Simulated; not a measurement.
Results of a calculation; reference values are marked as such.
Ce52+, 6 electrons, occupied as [He] 2s2 2p2. Level of theory: scalar-relativistic Kohn-Sham, LDA (Slater exchange, Perdew-Wang correlation), spin-polarised, spherical densities, point nucleus; open shells are filled with parallel spins first (spin-orbit coupling, left out, can overturn this in heavy ions) (a radial shooting solver on a logarithmic mesh with Libxc functionals).

Unscreened Slater integrals over Kohn-Sham orbitals (hartree). They are taken over the spin-up orbitals.

integral    value
F0(2p,2p)  10.395
F2(2p,2p)  4.9647
F0(2p,2s)  9.5111
G1(2p,2s)  5.3489
F0(2p,1s)  14.057
G1(2p,1s)  2.7921
F0(2s,2s)  8.9621
F0(2s,1s)  12.622
G0(2s,1s)  1.3035
F0(1s,1s)  38.536

Derived for the open shells (J is the average intra-shell exchange parameter used in DFT+U). 2p: J = F2/5 = 0.9929 hartree.

The run behind this took 0.07 s (wall time) on one thread (processor not recorded).
